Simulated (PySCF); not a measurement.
C4H8GeO.
Structure used (PBE0-D3(BJ)/def2-SVP), in Å, numbered top down from 1:
```
atom  x, y, z in Å
Ge1    2.2979    0.4441    0.7100
O2     0.6990    1.2677    0.5207
C3    -0.4188    0.5455    0.4818
C4    -0.7593   -0.7577    0.5671
C5    -2.2321   -0.4502    0.4015
C6    -1.8223    1.0506    0.3041
H7     2.4753   -0.5232   -0.4717
H8     2.2926   -0.3049    2.0524
H9     3.3004    1.6002    0.6832
H10   -0.2085   -1.6907    0.7055
H11   -2.8761   -0.6882    1.2650
H12   -2.7095   -0.8478   -0.5101
H13   -2.1978    1.6968    1.1139
H14   -2.0301    1.5343   -0.6641
```

All values: PBE0/pcSseg-1 (PySCF, non-relativistic), on one gas-phase PBE0-D3(BJ)/def2-SVP geometry that isn't relaxed in the solvent. The solvent is an IEF-PCM continuum (van der Waals radii × 1.2). Specific hydrogen bonds and non-electrostatic terms are outside this model. Spin–orbit coupling is left out although an atom past zinc is present.

| run | E − E(gas) (kJ/mol) | HOMO (eV) | HOMO–LUMO gap (eV) | dipole (D) |
| --- | --- | --- | --- | --- |
| gas | 0.00 | -6.23 | 6.42 | 1.37 |
| P | -7.70 | -6.30 | 6.62 | 1.59 |
| Q | -4.79 | -6.26 | 6.55 | 1.51 |

Problem. The runs were made in benzene and chloroform. Which run belongs to which solvent?

Solution. P = chloroform, Q = benzene. The dielectric constants are 2.271 (benzene), 4.711 (chloroform), and the energy falls further as ε rises. In this model the ground state sees the solvent through ε alone.

Problem. How constant is the ratio of the lowering to (ε − 1)/(2ε + 1)?

Solution. 
```csv
solvent,(ε − 1)/(2ε + 1),E − E(gas) (kJ/mol),ratio (kJ/mol),polarisation term (kJ/mol)
benzene,0.229,-4.79,-20.9,-5.04
chloroform,0.356,-7.70,-21.6,-8.38
```

The ratio changes by +3.6 % in size from benzene to chloroform. The polarisation term is half the interaction of the solute with the induced surface charges.

The run took 21 s on one thread, Arm Neoverse V1 (aarch64), shared host, and the process peaked at 0.98 GiB of memory. This is the whole shielding run at PBE0/pcSseg-1 in chloroform, SCF included.
